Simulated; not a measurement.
CH5BFNSi (`FC1NB[SiH2]1`), relaxed with RKS PBE0-D4/def2-TZVP from a PBE-D4/def2-SVP geometry. The force threshold is 0.005 eV/Å; the program also tests the step.

Total charge 0; spin multiplicity 1.

Start:

```xyz
10

F     1.287   -0.983   -1.398
C     0.938   -0.070   -0.408
N    -0.173    0.775   -0.831
B    -1.270    0.608    0.042
Si   -0.175   -0.758    1.062
H     1.852    0.524   -0.177
H    -0.070    1.396   -1.646
H    -2.311    1.225   -0.013
H    -0.433   -2.233    0.923
H     0.356   -0.484    2.446
```

**Question.** By how much does the energy fall, and how many steps does the optimiser take? (An estimate is asked.)

**Answer.** The calculation gave: 3.66 kJ/mol, in 7 steps, 1 of them rejected.

**Question.** Which bonds change most? (An estimate is asked.)

**Answer.** The program gave: C2–Si5 from 1.968 to 1.943 Å; B4–H8 from 1.211 to 1.191 Å; C2–H6 from 1.115 to 1.094 Å; Si5–H10 from 1.508 to 1.489 Å.

**Question.** Give the relaxed structure. (An estimate is asked.)

**Answer.** Computed: 
```xyz
10

F     1.274   -0.971   -1.390
C     0.928   -0.067   -0.398
N    -0.173    0.766   -0.821
B    -1.264    0.603    0.041
Si   -0.170   -0.752    1.051
H     1.832    0.511   -0.181
H    -0.067    1.384   -1.617
H    -2.286    1.211   -0.022
H    -0.428   -2.210    0.919
H     0.353   -0.475    2.417
```

Wall time of a run on this molecule (10 atoms): PBE0-D4/def2-TZVP relaxation, 9 s. It ran on 4 threads of AMD EPYC 9R45. The host was shared, and the program was a development build.
